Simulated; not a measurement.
Values are calculated unless marked as measured or tabulated.
A nucleus of charge 103.2 with 103 electrons, configuration [Rn] 5f14 7s2 7p1.

Code: a radial shooting solver on a logarithmic mesh with Libxc functionals. Model: Dirac Kohn-Sham, LDA (Slater exchange, Perdew-Wang correlation), spin-unpolarised, spherical densities, finite nucleus; open shells fill j = l - 1/2 first; Fermi nuclear charge, rms radius 5.95 fm (estimated from 0.836 A^(1/3) + 0.57 fm).

Energy parts (eV):
part                       energy
total                 -1031420.45
kinetic                1358971.64
electron-nucleus      -2752367.07
Hartree                 377707.39
exchange-correlation    -15732.41

Orbitals (lengths in bohr, moments of r in powers of bohr):
1s1/2: occ. 2; eigenvalue (eV) -153913.0; <1/r> 153.1; <r^4> 1.038e-07; <r> 0.01140
2s1/2: occ. 2; eigenvalue (eV) -30097.66; <1/r> 39.87; <r^4> 0.00001317; <r> 0.04691
2p1/2: occ. 2; eigenvalue (eV) -29206.58; <1/r> 40.05; <r^4> 7.182e-06; <r> 0.03720
2p3/2: occ. 4; eigenvalue (eV) -22312.92; <1/r> 26.07; <r^4> 0.00001706; <r> 0.04908
3s1/2: occ. 2; eigenvalue (eV) -7866.515; <1/r> 14.26; <r^4> 0.0004689; <r> 0.1230
3p1/2: occ. 2; eigenvalue (eV) -7443.362; <1/r> 14.22; <r^4> 0.0003864; <r> 0.1146
3p3/2: occ. 4; eigenvalue (eV) -5808.265; <1/r> 10.50; <r^4> 0.0007224; <r> 0.1358
3d3/2: occ. 4; eigenvalue (eV) -5140.515; <1/r> 10.40; <r^4> 0.0004431; <r> 0.1162
3d5/2: occ. 6; eigenvalue (eV) -4834.325; <1/r> 9.756; <r^4> 0.0005246; <r> 0.1223
4s1/2: occ. 2; eigenvalue (eV) -2133.732; <1/r> 6.115; <r^4> 0.009028; <r> 0.2649
4p1/2: occ. 2; eigenvalue (eV) -1933.437; <1/r> 6.019; <r^4> 0.008881; <r> 0.2612
4p3/2: occ. 4; eigenvalue (eV) -1483.094; <1/r> 4.742; <r^4> 0.01539; <r> 0.3012
4d3/2: occ. 4; eigenvalue (eV) -1167.080; <1/r> 4.574; <r^4> 0.01512; <r> 0.2939
4d5/2: occ. 6; eigenvalue (eV) -1088.700; <1/r> 4.344; <r^4> 0.01741; <r> 0.3052
4f5/2: occ. 6; eigenvalue (eV) -671.8910; <1/r> 4.116; <r^4> 0.01555; <r> 0.2864
4f7/2: occ. 8; eigenvalue (eV) -649.7066; <1/r> 4.030; <r^4> 0.01661; <r> 0.2917
5s1/2: occ. 2; eigenvalue (eV) -503.2381; <1/r> 2.799; <r^4> 0.1419; <r> 0.5337
5p1/2: occ. 2; eigenvalue (eV) -418.3005; <1/r> 2.690; <r^4> 0.1609; <r> 0.5472
5p3/2: occ. 4; eigenvalue (eV) -297.6916; <1/r> 2.193; <r^4> 0.2843; <r> 0.6308
5d3/2: occ. 4; eigenvalue (eV) -173.4600; <1/r> 1.975; <r^4> 0.4229; <r> 0.6839
5d5/2: occ. 6; eigenvalue (eV) -155.8270; <1/r> 1.880; <r^4> 0.4984; <r> 0.7120
5f5/2: occ. 6; eigenvalue (eV) -17.7690; <1/r> 1.380; <r^4> 2.685; <r> 0.9659
5f7/2: occ. 8; eigenvalue (eV) -15.0415; <1/r> 1.335; <r^4> 3.225; <r> 1.000
6s1/2: occ. 2; eigenvalue (eV) -75.2137; <1/r> 1.163; <r^4> 3.371; <r> 1.169
6p1/2: occ. 2; eigenvalue (eV) -49.1306; <1/r> 1.039; <r^4> 5.287; <r> 1.292
6p3/2: occ. 4; eigenvalue (eV) -30.1666; <1/r> 0.8216; <r^4> 12.01; <r> 1.574
7s1/2: occ. 2; eigenvalue (eV) -7.6718; <1/r> 0.3881; <r^4> 219.4; <r> 3.246
7p1/2: occ. 1; eigenvalue (eV) -3.6350; <1/r> 0.2980; <r^4> 656.5; <r> 4.192
7p3/2: occ. 0; eigenvalue (eV) -2.3674; <1/r> 0.2393; <r^4> 1509; <r> 5.174

The highest occupied level is 7p1/2 at -3.635 eV. The density falls to 0.001 e/bohr^3 at r = 5.11 bohr. Summed over all electrons, <r^2> = 90.63 bohr^2, which gives a Langevin (diamagnetic) susceptibility term of -71.8 x 10^-6 cm^3/mol.

Cost: the calculation behind this took 0.2 s on one thread (processor not recorded).
